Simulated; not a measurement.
Reactions of `O[SiH2][SiH2][GeH3]`.

Program: an electronic-structure code. Geometries: PBE0-D4/def2-TZVP. ΔE: electronic, gas phase. CCSD(T)/CBS is the MP2 limit (def2-TZVPP, def2-QZVPP) plus CCSD(T) − MP2 in def2-TZVPP, frozen cores. This one scheme is used for every species. DFT in def2-TZVPP. For Ga, Ge outer-core shells are correlated without core-valence functions, which leaves a few kJ/mol of doubt a bond. Scalar relativity is left out up to krypton. One conformer a species, not always the lowest. Close contacts that the SMILES don't draw, and that count in the energies: Ga···O 2.32 Å in `C[CH](O)[GaH2]`; O···Ga 2.40 Å in `C[CH]([GaH2])O[SiH2][GeH3]`.

```
                                                                           reaction  r2SCAN-D4 (kJ/mol)  B2PLYP (kJ/mol)  ωB97X-V (kJ/mol)  ωB97M-V (kJ/mol)
`O[SiH2][SiH2][GeH3]` + `C[CH](O)[GaH2]` → `C[CH]([GaH2])O[SiH2][GeH3]` + `O[SiH3]`                 -72              -84               -80               -84
                     `O[SiH2][SiH2][GeH3]` + CH₃SH → `C[S][GeH3]` + `O[SiH2][SiH3]`                 -18              -21               -18               -19
                      `O[SiH2][SiH2][GeH3]` + `OCF` → `O[SiH2]OCF` + `[SiH3][GeH3]`                -101             -111              -104              -110
                 `O[SiH2][SiH2][GeH3]` + `CCBS` → `O[SiH2][SiH2]S` + `CC[BH][GeH3]`                  73               75                70                69
            `O[SiH2][SiH2][GeH3]` + `NB(O)Cl` → `NB(Cl)[O][GeH3]` + `O[SiH2][SiH3]`                  13                3                 6                 8
                             `O[SiH2][SiH2][GeH3]` + HCl → `O[SiH2][SiH2]Cl` + GeH₄                 -69              -72               -71               -73
              `O[SiH2][SiH2][GeH3]` + `OC(O)O` → `OC(O)[O][GeH3]` + `O[SiH2][SiH3]`                   1               -7                -5                -3
            `O[SiH2][SiH2][GeH3]` + `C[SiH2]N` → `C[SiH2]N[SiH2]O` + `[SiH3][GeH3]`                 -76              -83               -78               -84
                          `O[SiH2][SiH2][GeH3]` + H–F → `O[SiH2]F` + `[SiH3][GeH3]`                -155             -166              -157              -162
              `O[SiH2][SiH2][GeH3]` + `NB(O)F` → `NB(F)[O][GeH3]` + `O[SiH2][SiH3]`                  -7              -17               -15               -13
```

Q: Give the CCSD(T)/CBS values in the same order. (An estimate is asked.)

A: the program gave: -82, -17, -105, 69, 9, -67, 0, -81, -154, -9 kJ/mol.

Largest T1 diagnostic: 0.013, for `C[CH](O)[GaH2]`.

Wall times of runs on species here (2 to 17 atoms): PBE0-D4/def2-TZVPP single point (26 runs), 0.15 to 7 s each on 2 to 4 threads, plus one NVIDIA H100 GPU for 2 of the runs; wB97X-V/def2-TZVPP single point (26 runs), 0.4 to 12 s each on 2 to 4 threads, plus one NVIDIA H100 GPU for 2 of the runs; MP2/def2-QZVPP single point (21 runs), 4.3 to 35 s each on 2 to 4 threads, plus one NVIDIA H100 GPU for 3 of the runs; PBE0-D4/def2-TZVP vibrational analysis (19 runs), 1.2 s to 4.3 min each on 2 to 4 threads, plus one NVIDIA H100 GPU for one of the runs. They ran on various AMD EPYC, Arm Neoverse and Intel Xeon processors (where recorded). Some hosts and some GPUs were shared, and the program was a development build.
